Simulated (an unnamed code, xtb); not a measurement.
**Ranking isomers of C5H5BrS2**

5 gas-phase structures of C5H5BrS2, from a drawn sample of its isomers (lower ones may exist). Each was relaxed with GFN2-xTB; where two conformers were screened, the lower at r2SCAN-D4/def2-SVP is listed:

A. `Cc1sc(Br)cc1S`, a singlet
B. `CSc1sccc1Br`, a singlet
C. `CSc1csc(Br)c1`, a singlet
D. `CSc1ccc(Br)s1`, a singlet
E. `CSc1ccsc1Br`, a singlet

Q: Estimate their order in r2SCAN-D4/def2-SVP energy at these geometries, lowest first.

A: Calculated order at r2SCAN-D4/def2-SVP: A (0.0), B (10.9), C (19.3), D (21.7), E (22.9) kJ/mol. Less than 1 kcal/mol parts C and D; D and E, so the order within those pairs means little.

Energies above the lowest of each column, in kJ/mol; the last columns are at PBE0-D3(BJ)/def2-SVP geometries:

```json
{"structure": "A", "GFN2-xTB": "0.0", "HF/STO-3G": "2.8", "r2SCAN-D4/def2-SVP": "0.0", "PBE0-D3(BJ)/def2-SVP": "0.0", "CCSD(T)/def2-SVP + ΔMP2/def2-TZVPP": "0.0"}
{"structure": "B", "GFN2-xTB": "31.3", "HF/STO-3G": "2.1", "r2SCAN-D4/def2-SVP": "10.9", "PBE0-D3(BJ)/def2-SVP": "13.8", "CCSD(T)/def2-SVP + ΔMP2/def2-TZVPP": "4.6"}
{"structure": "C", "GFN2-xTB": "28.0", "HF/STO-3G": "0.0", "r2SCAN-D4/def2-SVP": "19.3", "PBE0-D3(BJ)/def2-SVP": "25.1", "CCSD(T)/def2-SVP + ΔMP2/def2-TZVPP": "14.4"}
{"structure": "D", "GFN2-xTB": "31.1", "HF/STO-3G": "2.5", "r2SCAN-D4/def2-SVP": "21.7", "PBE0-D3(BJ)/def2-SVP": "27.8", "CCSD(T)/def2-SVP + ΔMP2/def2-TZVPP": "21.0"}
{"structure": "E", "GFN2-xTB": "37.3", "HF/STO-3G": "8.3", "r2SCAN-D4/def2-SVP": "22.9", "PBE0-D3(BJ)/def2-SVP": "25.6", "CCSD(T)/def2-SVP + ΔMP2/def2-TZVPP": "16.0"}
```

CCSD(T)/def2-SVP + ΔMP2/def2-TZVPP puts A lowest; HF/STO-3G picks C. CCSD(T)/def2-SVP + ΔMP2/def2-TZVPP orders those it was run on as A (0.0), B (4.6), C (14.4), E (16.0), D (21.0) kJ/mol. Less than 1 kcal/mol parts C and E, so the order within that pair means little. Flexible structures stand in one conformer each, not always the lowest. The ΔMP2 step shifts differences by up to 16.9 kJ/mol, which makes them less sure. ΔMP2 is the change of the MP2 energy from the smaller to the larger basis.

Over these structures GFN2-xTB departs from r2SCAN-D4/def2-SVP by 5.5 kJ/mol on average once a common shift is removed. The r2SCAN-D4/def2-SVP energy: about 3.3 s on a shared host (unnamed code).

Hardware for the timed runs behind this: 4 threads of Arm Neoverse V1. The machines were shared with other jobs. The unnamed code was a development build.
